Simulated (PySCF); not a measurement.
## Polarisability and C₆ of Ra (radium, neutral)

[Rn] 7s2, closed-shell 1S. All numbers are calculated (PySCF 2.14, scalar relativity by spin-free X2C-1e, in aug-cc-pwCVTZ-X2C (12s11p9d5f, 125 functions)). Coupled (time-dependent) response in atomic units; α is the mean over directions.

| method | mean α (bohr³) | C₆ (like pair) | S(−4) |
| --- | --- | --- | --- |
| PBE | 246.7 | 4907 | 25120 |

S(−4) is the Cauchy moment in α(ω) = α(0) + S(−4) ω² + …

Reference α: 246 ± 4 bohr³ (recommended; Schwerdtfeger and Nagle, table of static dipole polarizabilities (2023 update)).

α(iu) at PBE:

| u (hartree) | α(iu) (bohr³) |
| --- | --- |
| 0 | 246.7 |
| 0.0500 | 197.4 |
| 0.100 | 126.5 |
| 0.200 | 57.84 |
| 0.300 | 34.50 |
| 0.500 | 18.47 |
| 0.750 | 11.31 |
| 1.00 | 7.840 |
| 1.50 | 4.528 |
| 2.00 | 3.014 |
| 3.00 | 1.667 |
| 5.00 | 0.7503 |

Spin-orbit coupling, which splits the p, d and f shells strongly at this Z, is absent.
